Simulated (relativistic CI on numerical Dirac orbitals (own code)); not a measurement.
## Slater and spin-orbit integrals, At⁵⁺

Calculated at this level of theory: Dirac-Coulomb-Breit CI, separate exchange-only KLI orbitals for each configuration, model QED, valence Slater integrals scaled by 0.85, P86 correlation energy added to each configuration (own radial code, finite nucleus).

Slater integrals F^k, G^k are unscaled and averaged over j, outside the closed core [Xe] 4f14; ζ comes from projecting the Hamiltonian with its Breit term on Σ l·s of the shell.

- 5d10 6s 6p: G^1(6s,6p) = 64321, ζ(6p) = 26318 cm⁻¹; <r>(6s) = 1.781, <r^2>(6s) = 3.528, <r>(6p) = 2.105, <r^2>(6p) = 4.935 (bohr units).
- 5d10 6s 6d: G^2(6s,6d) = 21514, ζ(6d) = 1921.7 cm⁻¹; <r>(6s) = 1.768, <r^2>(6s) = 3.479, <r>(6d) = 2.798, <r^2>(6d) = 8.714 (bohr units).
- 5d10 6s 6f: G^3(6s,6f) = 5402.9, ζ(6f) = 126.66 cm⁻¹; <r>(6s) = 1.761, <r^2>(6s) = 3.452, <r>(6f) = 4.363, <r^2>(6f) = 21.76 (bohr units).

Averages of the first 10 configurations, taken without configuration mixing, which lowers the lowest level and can move excited configurations by several eV; other configurations of the list can lie among them:

```json
{"Configuration": "5d10 6s2", "Parity": "even", "States": "1", "Average energy above the lowest level (eV)": "0.5"}
{"Configuration": "5d10 6s 6p", "Parity": "odd", "States": "12", "Average energy above the lowest level (eV)": "15.3"}
{"Configuration": "5d10 6s 6d", "Parity": "even", "States": "20", "Average energy above the lowest level (eV)": "34.3"}
{"Configuration": "5d10 6s 6f", "Parity": "odd", "States": "28", "Average energy above the lowest level (eV)": "50.1"}
{"Configuration": "5d10 6s 5f", "Parity": "odd", "States": "28", "Average energy above the lowest level (eV)": "35.5"}
{"Configuration": "5d10 6s 7s", "Parity": "even", "States": "4", "Average energy above the lowest level (eV)": "36.6"}
{"Configuration": "5d10 6p 6d", "Parity": "odd", "States": "60", "Average energy above the lowest level (eV)": "50.8"}
{"Configuration": "5d9 6s2 5f", "Parity": "odd", "States": "140", "Average energy above the lowest level (eV)": "64.6"}
{"Configuration": "5d10 6s 7p", "Parity": "odd", "States": "12", "Average energy above the lowest level (eV)": "42.5"}
{"Configuration": "5d9 6s2 6p", "Parity": "odd", "States": "60", "Average energy above the lowest level (eV)": "43.7"}
```

Run time: the calculation behind this took 2.9 s of wall time on one thread of Intel Xeon Platinum 8375C (Ice Lake). The host was shared with other jobs.
